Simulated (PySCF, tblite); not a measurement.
Isomers of [C8H7F2]+ (charge +1), one GFN2-xTB conformer each. Single-point energies are computed at PBE0/pcSseg-1 (PySCF, gas phase, no added dispersion term), electronic only.

```json
{"SMILES": "FC(F)[CH+]c1ccccc1", "GFN2-xTB relative energy (kcal/mol)": "0.2"}
{"SMILES": "[CH2+]c1cccc(C(F)F)c1", "GFN2-xTB relative energy (kcal/mol)": "0.0"}
```

Conformers: `[F:1][CH:2]([F:3])[CH+:4][c:5]1[cH:6][cH:7][cH:8][cH:9][cH:10]1` (charge +1) with F1–C2–C4–C5 -26°, C2–C4–C5–C6 1°; `[CH2+:1][c:2]1[cH:3][cH:4][cH:5][c:6]([CH:7]([F:8])[F:9])[cH:10]1` (charge +1) with C5–C6–C7–F8 160°.

Problem. What does PBE0/pcSseg-1 give for the same structures?

Solution. 
| SMILES | PBE0/pcSseg-1 E (Eh) | PBE0/pcSseg-1 (kcal/mol) | GFN2-xTB (kcal/mol) | point group |
| --- | --- | --- | --- | --- |
| [CH2+]c1cccc(C(F)F)c1 | -507.82352 | 0.0 | 0.0 | C1 |
| FC(F)[CH+]c1ccccc1 | -507.81924 | 2.7 | 0.2 | C1 |

Both levels put the same isomer lowest. Neighbours under 5.0 kcal/mol apart ([CH2+]c1cccc(C(F)F)c1 and FC(F)[CH+]c1ccccc1) can change places with a better method, another conformer or zero-point energy.

Problem. Which frontier levels and rotational constants go with these structures?

Solution. 
```csv
SMILES,"HOMO (eV, PBE0/pcSseg-1)",LUMO (eV),"A, B, C (MHz)"
[CH2+]c1cccc(C(F)F)c1,-13.12,-9.16,"2540, 936.5, 700.8"
FC(F)[CH+]c1ccccc1,-13.04,-9.15,"3467, 743.6, 623.6"
```

Problem. What happens when harmonic zero-point energies from GFN2-xTB frequencies are added?

Solution. 
```json
{"SMILES": "[CH2+]c1cccc(C(F)F)c1", "ZPE (kcal/mol)": "77.0", "electronic (kcal/mol)": "0.0", "with ZPE (kcal/mol)": "0.0"}
{"SMILES": "FC(F)[CH+]c1ccccc1", "ZPE (kcal/mol)": "77.2", "electronic (kcal/mol)": "2.7", "with ZPE (kcal/mol)": "2.9"}
```

The zero-point energies span 0.2 kcal/mol. The order is unchanged.

Problem. As an exercise, what shares would exp(−E/RT) give at 298.15 K from these electronic energies alone (no entropy, no degeneracies)?

Solution. RT = 0.592 kcal/mol: [CH2+]c1cccc(C(F)F)c1 98.9 %, FC(F)[CH+]c1ccccc1 1.1 %.

Wall-clock times with 17 atoms in the input: PBE0/pcSseg-1 NMR shielding in PySCF (2 runs), 80 to 81 s each. They ran on one thread of Intel Xeon Platinum 8259CL or Intel Xeon at 2.7 GHz. The times give a sense of scale. The hosts were shared with other jobs.
